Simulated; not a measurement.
**Molecular dynamics of C₂H₇AlBF**

input.yaml

```yaml
crystal:
  periodic: [false, false, false]
  atoms:
    - { symbol: C, position_ang: [-1.224859, 0.72035, -0.367509] }
    - { symbol: C, position_ang: [0.057977, -0.249648, -0.374386] }
    - { symbol: Al, position_ang: [0.133115, -1.204919, 1.27781] }
    - { symbol: B, position_ang: [1.449634, 0.418539, -0.628935] }
    - { symbol: F, position_ang: [1.584283, 1.689388, -0.441516] }
    - { symbol: H, position_ang: [-1.021782, 1.592756, 0.23453] }
    - { symbol: H, position_ang: [-2.118634, 0.299479, 0.075917] }
    - { symbol: H, position_ang: [-1.521401, 1.042526, -1.379403] }
    - { symbol: H, position_ang: [-0.018758, -0.933091, -1.203154] }
    - { symbol: H, position_ang: [0.781477, -2.601847, 1.342291] }
    - { symbol: H, position_ang: [-0.07151, -0.378491, 2.47534] }
    - { symbol: H, position_ang: [2.381033, -0.263951, -0.905167] }
magnetization:
  spin_polarized: true
basis:
  gaussian: { orbitals: STO-3G }
hamiltonian:
  xc: b3lyp
  dispersion: d4
md:
  timestep: 1.0
  n_steps: 32
  ensemble: nve
  temperature: 300.0
  initial_velocities: maxwell_boltzmann
  seed: 564122
  masses: [{ species: H, mass: 3.016 }]
```

Run as:

```bash
$ dft run input.yaml --threads 1 --pin off --max-ram 2048MiB --backend cpu --events-out ev --progress --plain --runs-dir out
```

It goes on from the last frame of an earlier run, with new velocities.

Output, in part (step lines, the closing report, with atoms numbered from 0):

```
md step     0: t =     0.00 fs  T =   300.0 K  F+E_penalty+E_count = -12027.30568414 eV  E_kin = 0.387780 eV  conserved = -12026.91790414 eV  (24 SCF iters)
[... lines left out ...]
Total energy: -12027.21739693 eV, -441.9920869963 hartree
Atom 0 at    -1.220480     0.665317    -0.425784 Å, force     1.073505     0.552840     0.182479 eV/Å
Atom 1 at     0.034860    -0.276718    -0.416869 Å, force    -0.091570     1.622622     0.774651 eV/Å
Atom 2 at     0.224224    -1.162219     1.285579 Å, force    -1.116667    -0.277183     1.262869 eV/Å
Atom 3 at     1.420374     0.429658    -0.606452 Å, force    -0.445130     0.809817    -0.480950 eV/Å
Atom 4 at     1.600298     1.751264    -0.388465 Å, force    -0.257891    -1.568165    -0.118148 eV/Å
Atom 5 at    -0.931200     1.617637     0.012523 Å, force     0.103554     0.705500    -0.016119 eV/Å
Atom 6 at    -2.080979     0.363902     0.144139 Å, force    -0.776628    -0.930598     0.695196 eV/Å
Atom 7 at    -1.593122     0.850465    -1.431457 Å, force     0.078983     0.107670    -0.598637 eV/Å
Atom 8 at    -0.201513    -1.106816    -1.054426 Å, force     0.480070    -0.877948    -0.882770 eV/Å
Atom 9 at     0.116392    -2.643143     1.099990 Å, force     0.351819    -0.179893     0.204453 eV/Å
Atom 10 at     0.013292    -0.582061     2.717010 Å, force     0.467373    -0.117889    -1.191507 eV/Å
Atom 11 at     2.351102    -0.227257    -0.930434 Å, force     0.132582     0.153226     0.168483 eV/Å
Dipole moment:     0.007688    -0.030598     0.155261 e Å
```

The steps, from the saved trajectory:

| time (fs) | T (K) | potential energy less start (eV) | conserved less start (meV/atom) |
| --- | --- | --- | --- |
| 0 | 300 | 0.000 | 0.00 |
| 1 | 301 | -0.001 | 0.00 |
| 2 | 301 | -0.001 | 0.00 |
| 3 | 300 | 0.001 | 0.00 |
| 4 | 297 | 0.004 | -0.01 |
| 5 | 292 | 0.011 | 0.00 |
| 6 | 286 | 0.019 | 0.03 |
| 7 | 282 | 0.023 | 0.05 |
| 8 | 284 | 0.021 | 0.05 |
| 9 | 292 | 0.010 | 0.04 |
| 10 | 305 | -0.006 | 0.02 |
| 11 | 320 | -0.025 | 0.00 |
| 12 | 332 | -0.042 | -0.02 |
| 13 | 342 | -0.054 | -0.02 |
| 14 | 346 | -0.060 | -0.02 |
| 15 | 347 | -0.060 | -0.01 |
| 16 | 344 | -0.056 | 0.00 |
| 17 | 340 | -0.051 | 0.01 |
| 18 | 336 | -0.047 | 0.00 |
| 19 | 332 | -0.041 | -0.03 |
| 20 | 322 | -0.029 | -0.05 |
| 21 | 305 | -0.006 | -0.05 |
| 22 | 279 | 0.027 | -0.02 |
| 23 | 249 | 0.066 | 0.02 |
| 24 | 221 | 0.103 | 0.06 |
| 25 | 200 | 0.130 | 0.08 |
| 26 | 189 | 0.145 | 0.09 |
| 27 | 189 | 0.144 | 0.07 |
| 28 | 198 | 0.133 | 0.04 |
| 29 | 210 | 0.116 | 0.00 |
| 30 | 221 | 0.102 | -0.02 |
| 31 | 227 | 0.094 | -0.01 |
| 32 | 232 | 0.088 | 0.03 |

All steps were run. The conserved energy stayed within 0.088 meV per atom of its start (net change 0.034 meV per atom), so the integration is sound. A run of 0.032 ps of so small a system gives no equilibrium averages. Limits of this set-up: minimal basis.

The same pairs are bonded in the first frame and the last. Pairs count as bonded within 1.25 times the sum of covalent radii (0.12 Å more for H–H).

Last frame:

```xyz
12
Properties=species:S:1:pos:R:3
C -1.220 0.665 -0.426
C 0.035 -0.277 -0.417
Al 0.224 -1.162 1.286
B 1.420 0.430 -0.607
F 1.600 1.751 -0.389
H -0.931 1.618 0.013
H -2.081 0.364 0.144
H -1.593 0.851 -1.431
H -0.202 -1.107 -1.054
H 0.116 -2.643 1.100
H 0.013 -0.582 2.717
H 2.351 -0.227 -0.930
```

Time of the run: 120 s on 1 thread of Arm Neoverse V1, on a shared host, peak memory 0.13 GiB.
